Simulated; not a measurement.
Species: Mt. Configuration: [Rn] 5f14 6d8 7s1 (a chosen configuration; the ground configuration is not known). Calculated with a radial shooting solver on a logarithmic mesh with Libxc functionals: scalar-relativistic Kohn-Sham, PBE, spin-polarised, spherical densities, point nucleus; open shells are filled with parallel spins first (spin-orbit coupling, left out, can overturn this in heavy ions).

Normalised radial functions P(r) = r R(r), r in bohr:

```
   r/bohr * 5f up, o 5f down, + 7s up (the largest magnitude, 1.22, reaches the edge; | marks zero, & curves that meet)
 0.001903                             &+
   0.0026                             &+
 0.003552                             &+
 0.004853                             &+
 0.006683                             &+
  0.00913                             &
  0.01247                             &
  0.01704                            +&
  0.02328                           + &
  0.03206                           + |&
   0.0438                             +&
  0.05983                             | +&
  0.08174                             |  +  &
   0.1126                             |+         &
   0.1538                          +  |              &
   0.2101                          +  |             &
    0.287                             | +  &
   0.3953                 &           |    +
     0.54    &                        +
   0.7377  &                   +      |
    1.008          &             +    |
    1.388                    &        |     +
    1.896                          &  |             +
     2.59                            &|              +
    3.539                             &         +
    4.873                             &   +
    6.658                             &+
    9.096                             &
```

5f up: eigenvalue -48.453 eV, 1 radial node at r = 0.316 bohr, <r> = 0.777 bohr, 90 % of the charge inside 1.18 bohr. 5f down: eigenvalue -48.229 eV, 1 radial node at r = 0.316 bohr, <r> = 0.775 bohr, 90 % of the charge inside 1.18 bohr. 7s up: eigenvalue -8.330 eV, 6 radial nodes at r = 0.0107, 0.0468, 0.122, 0.263, 0.538, 1.18 bohr, <r> = 2.69 bohr, 90 % of the charge inside 3.96 bohr.

Time and hardware: the run behind this took 0.4 s (wall time) on one thread (processor not recorded).
